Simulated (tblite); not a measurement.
C₄H₁₀AsOSi (doublet state).
Atom-mapped SMILES: `[CH3:1][As:2][Si@@H:3]1[CH2:4][CH2:5][CH2:6][O:7]1` (hydrogens: H8, H9, H10 on C1; H11 on Si3; H12, H13 on C4; H14, H15 on C5; H16, H17 on C6)

Computed with GFN2-xTB (tblite), gas phase: L-BFGS steps from a force-field or distance-geometry start until the largest atomic force falls under 0.01 eV/Å.

The end geometry, which sets the zero of energy:
```
atom  x, y, z in Å
C1      3.4242   -0.0994    0.0316
As2     2.0825    1.1817   -0.6598
Si3     0.3724    0.3368    0.5998
C4     -0.8307   -0.9620   -0.1277
C5     -2.1401   -0.4335    0.4390
C6     -2.0641    1.0901    0.3886
O7     -0.7618    1.5173    0.6745
H8      3.1477   -1.1198   -0.2270
H9      3.4891   -0.0360    1.1162
H10     4.4098    0.1014   -0.3835
H11     0.6899   -0.1201    1.9719
H12    -0.8474   -0.9170   -1.2184
H13    -0.6628   -1.9963    0.1612
H14    -3.0168   -0.7905   -0.1035
H15    -2.2298   -0.7445    1.4814
H16    -2.3231    1.4526   -0.6141
H17    -2.7463    1.5514    1.1091
```

**Question.** These geometries come from the run, each turned onto the end geometry. Order them by energy, lowest first.
A.
```
atom  x, y, z in Å
C1      3.7680    0.0510    0.1967
As2     2.1176    0.2196   -0.9209
Si3     0.2717    0.0855    0.4492
C4     -1.0901   -0.9887   -0.3502
C5     -2.2929   -0.3905    0.3614
C6     -2.0687    1.1298    0.5234
O7     -0.6789    1.4071    0.4819
H8      3.7391   -0.7823    0.8896
H9      3.9367    0.9753    0.7325
H10     4.6015   -0.0985   -0.4922
H11     0.4516   -0.4626    1.8079
H12    -1.1417   -0.8546   -1.4360
H13    -1.0086   -2.0417   -0.1145
H14    -3.2496   -0.5912   -0.1112
H15    -2.3048   -0.7814    1.3727
H16    -2.6062    1.6984   -0.2477
H17    -2.4524    1.4370    1.4967
```
B.
```
atom  x, y, z in Å
C1      3.5249    0.1179    0.1786
As2     2.0529    0.5879   -1.0589
Si3     0.3762    0.0078    0.4001
C4     -1.0593   -1.0450   -0.2882
C5     -2.2362   -0.3934    0.4204
C6     -1.9441    1.1034    0.5077
O7     -0.5724    1.3097    0.7069
H8      3.3053   -0.7972    0.7228
H9      3.6637    0.9206    0.9008
H10     4.4660   -0.0090   -0.3529
H11     0.7858   -0.5822    1.6908
H12    -1.1477   -0.9189   -1.3679
H13    -1.0049   -2.1100   -0.0806
H14    -3.1900   -0.5615   -0.0799
H15    -2.3081   -0.7964    1.4311
H16    -2.2291    1.6074   -0.4254
H17    -2.4902    1.5709    1.3339
```
C.
```
atom  x, y, z in Å
C1      3.4518   -0.0803    0.0524
As2     2.0910    1.1494   -0.7025
Si3     0.3740    0.3018    0.5460
C4     -0.8667   -0.9859   -0.1412
C5     -2.1503   -0.4238    0.4561
C6     -2.0550    1.0958    0.3929
O7     -0.7377    1.5048    0.6285
H8      3.2603   -1.1002   -0.2734
H9      3.4231   -0.0576    1.1395
H10     4.4524    0.1911   -0.2776
H11     0.6976   -0.1501    1.9188
H12    -0.9063   -0.9527   -1.2319
H13    -0.7210   -2.0230    0.1538
H14    -3.0528   -0.7551   -0.0592
H15    -2.2155   -0.7206    1.5046
H16    -2.3459    1.4506   -0.6032
H17    -2.7063    1.5679    1.1358
```
D.
```
atom  x, y, z in Å
C1      3.6305    0.0932    0.1711
As2     2.0850    0.3893   -1.0224
Si3     0.3600    0.0119    0.4368
C4     -1.0675   -1.0318   -0.2926
C5     -2.2685   -0.4105    0.4060
C6     -1.9790    1.0836    0.5344
O7     -0.6040    1.3384    0.5539
H8      3.4853   -0.7578    0.8339
H9      3.8089    0.9811    0.7802
H10     4.5311   -0.0774   -0.4223
H11     0.6003   -0.4095    1.8274
H12    -1.1497   -0.8165   -1.3604
H13    -1.0436   -2.1113   -0.1659
H14    -3.1969   -0.5550   -0.1542
H15    -2.4060   -0.8541    1.3946
H16    -2.3873    1.6187   -0.3255
H17    -2.4061    1.5197    1.4442
```
E.
```
atom  x, y, z in Å
C1      3.5059    0.0166    0.1226
As2     2.0635    0.8956   -0.9128
Si3     0.3769    0.1456    0.4378
C4     -0.9885   -1.0264   -0.2059
C5     -2.1982   -0.4023    0.4732
C6     -1.9978    1.1099    0.4322
O7     -0.6435    1.4178    0.6078
H8      3.4350   -1.0657    0.0295
H9      3.4239    0.2684    1.1777
H10     4.4892    0.3220   -0.2314
H11     0.7576   -0.3746    1.7693
H12    -1.0917   -0.9466   -1.2889
H13    -0.8892   -2.0787    0.0463
H14    -3.1395   -0.6725   -0.0083
H15    -2.2309   -0.7240    1.5162
H16    -2.3091    1.5112   -0.5401
H17    -2.5708    1.6157    1.2140
```

**Answer.** C (0.004 eV), E (0.014 eV), B (0.039 eV), D (0.112 eV), A (0.300 eV).

In the order of the answer:

| step | E above end (eV) | largest force (eV/Å) | rms force component (eV/Å) | rms distance from end (Å) | rms bond change (Å) | bond most changed (Å) |
| --- | --- | --- | --- | --- | --- | --- |
| 115 | 0.004 | 0.09 | 0.028 | 0.068 | 0.001 | C1–As2 +0.004 |
| 96 | 0.014 | 0.04 | 0.017 | 0.241 | 0.001 | Si3–C4 -0.003 |
| 44 | 0.039 | 0.07 | 0.023 | 0.477 | 0.003 | As2–Si3 +0.011 |
| 15 | 0.112 | 0.26 | 0.092 | 0.534 | 0.003 | Si3–H11 -0.008 |
| 3 | 0.300 | 0.70 | 0.210 | 0.585 | 0.010 | C1–As2 +0.021 |

The cost below is that of the whole relaxation. On Arm Neoverse V2, one thread, shared host with 96 logical CPUs at a one-minute load of 18, this took 0.85 s of wall time.
